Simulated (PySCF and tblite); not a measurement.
Computed ¹H and ¹³C shifts (ppm) of 4 molecules with 5 carbons each, averaged over conformers at 298.15 K: GIAO PBE0/pcSseg-1 on PBE0-D3(BJ)/def2-SVP geometries, unscaled, against TMS (¹H), TMS (¹³C) at the same level; H on other atoms than carbon is left out (PySCF, tblite).

P. ¹H: 4.16 (1H), 3.66 (1H), 3.49 (1H), 3.43 (1H), 3.39 (1H), 1.72 (1H), 1.66 (1H), 1.58 (1H), 1.26 (1H) ¹³C: 86.2 (1C), 72.0 (1C), 68.4 (1C), 31.8 (1C), 25.1 (1C)
Q. ¹H: 4.41 (1H), 3.83 (2H), 3.29 (2H), 1.61 (2H), 1.54 (2H) ¹³C: 87.7 (1C), 65.6 (2C), 35.0 (2C)
R. ¹H: 1.73 (2H), 1.39 (2H), 1.25 (2H), 1.02 (3H) ¹³C: 132.1 (1C), 36.4 (1C), 26.1 (1C), 24.8 (1C), 15.3 (1C)
S. ¹H: 5.42 (1H), 3.98 (1H), 3.56 (1H), 1.83 (1H), 1.58 (1H), 1.58 (1H), 1.42 (1H), 1.39 (1H), 1.23 (1H) ¹³C: 107.2 (1C), 61.6 (1C), 31.9 (1C), 27.0 (1C), 19.4 (1C)

The molecules:
1. C₅H₉F₃, SMILES CCCCC(F)(F)F
2. C₅H₉FO, SMILES FC1CCOCC1
3. C5H9FO, SMILES F[C@H]1CCCCO1
4. C₅H₉FO, SMILES F[C@H]1CCCOC1

(1) Which spectrum belongs to which molecule?

Unscaled shifts at such levels can be off by 15 ppm or more for ¹³C and 0.8 ppm for ¹H.

For scale, the study of CCCCC(F)(F)F took 7.2 min on 1 thread of Arm Neoverse V2, on a host shared with other jobs (rough), launched as `OMP_NUM_THREADS=1 python ens_run.py task.json out`.

Answers

(1) P is 4; Q is 2; R is 1; S is 3.

Assigned:
1. [CH3:1][CH2:2][CH2:3][CH2:4][C:5]([F:6])([F:7])[F:8]: ¹³C: 132.1 (C5), 36.4 (C4), 26.1 (C3), 24.8 (C2), 15.3 (C1) ppm.
2. [F:1][CH:2]1[CH2:3][CH2:4][O:5][CH2:6][CH2:7]1: ¹³C: 87.7 (C2), 65.6 (C4/C6), 35.0 (C3/C7) ppm.
3. [F:1][C@H:2]1[CH2:3][CH2:4][CH2:5][CH2:6][O:7]1: ¹³C: 107.2 (C2), 61.6 (C6), 31.9 (C3), 27.0 (C5), 19.4 (C4) ppm.
4. [F:1][C@H:2]1[CH2:3][CH2:4][CH2:5][O:6][CH2:7]1: ¹³C: 86.2 (C2), 72.0 (C7), 68.4 (C5), 31.8 (C3), 25.1 (C4) ppm.
